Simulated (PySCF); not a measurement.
H5OSi2, charge +1, singlet, at a GFN2-xTB geometry (a state made from the parent by changing its charge); M062X/6-31G*, TDA run with PySCF.

Starting point, a job that works:

Here is a job for PySCF.
```python
from pyscf import gto, scf, dft, tdscf

mol = gto.M(
    atom='''
Si    1.597678   -0.386056    0.260282
O     0.112438   -0.027969    0.013709
Si   -1.586412    0.383590   -0.257156
H     2.040172   -1.680792   -0.216181
H     2.398993    0.608740    0.944059
H    -1.453845    1.777831   -0.653348
H    -1.930805   -0.568374   -1.302737
H    -2.111738    0.120880    1.074765
''',
    basis='6-31g*',
    charge=1,
    spin=0,
    verbose=4,
)

mf = dft.RKS(mol)
mf.xc = 'm062x'
mf.kernel()
td = mf.TDA()
td.nstates = 5
td.kernel()
td.analyze()
```

It converges to -656.83718 Eh.

Edit:
```diff
 mf.xc = 'm062x'
+mf.max_cycle = 2
 mf.kernel()
```

Task: What happens when this is run?

Result: The response ran on an unconverged SCF. The run doesn't converge: `WARN: Ground state SCF is not converged`.

Edit:
```diff
 mf.kernel()
-td = mf.TDA()
+td = mf.TDDFT_TDA()
 td.nstates = 5
```

Task: What does the program do after this edit?

Result: The class name is misspelt. The run stops with an error: `AttributeError: 'RKS' object has no attribute 'TDDFT_TDA'`.

Edit:
```diff
 td.nstates = 5
+td.analyze()
 td.kernel()
-td.analyze()
```

Task: What happens when this is run?

Result: td.analyze() was called ahead of td.kernel(). The run stops with an error: `TypeError: unsupported operand type(s) for *: 'NoneType' and 'float'`.
